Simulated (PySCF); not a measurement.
ClFH4Si2, SMILES Cl[SiH2][SiH2]F. Heavy atoms are numbered as in [SiH2:1]([F:2])[SiH2:3][Cl:4]. Hydrogens are named by the atom that carries them.

The structure is a stationary point at B3LYP-D3(BJ)/def2-SVP. This is a generated structure with no PubChem entry under its InChIKey; it may be hypothetical. The values are those of a single conformer.

Computed with CAM-B3LYP/def2-TZVP run with PySCF.

ESP charges are fitted to the potential on shells at 1.4 to 2.0 van der Waals radii. Atomic charges (e), one atom of each kind:

```
atom          IAO  meta-Löwdin  ESP fit  Mulliken
----------  -----  -----------  -------  --------
Si1 (SiH2)   0.85         0.73     0.48      0.44
F2          -0.55        -0.51    -0.27     -0.33
Si3 (SiH2)   0.53         0.45     0.07      0.27
Cl4         -0.33        -0.31    -0.13     -0.24
H on Si1    -0.13        -0.10    -0.08     -0.04
H on Si3    -0.11        -0.08     0.01     -0.02
```

Q: Give the Mayer and Wiberg (Löwdin basis) orders of the bonds. (The exact figures need the calculation; the answer reports its results.)

A: 
```
bond     Mayer  Wiberg
-------  -----  ------
Si1–F2    1.05    1.69
Si1–Si3   0.92    1.12
Si3–Cl4   1.13    1.79
```
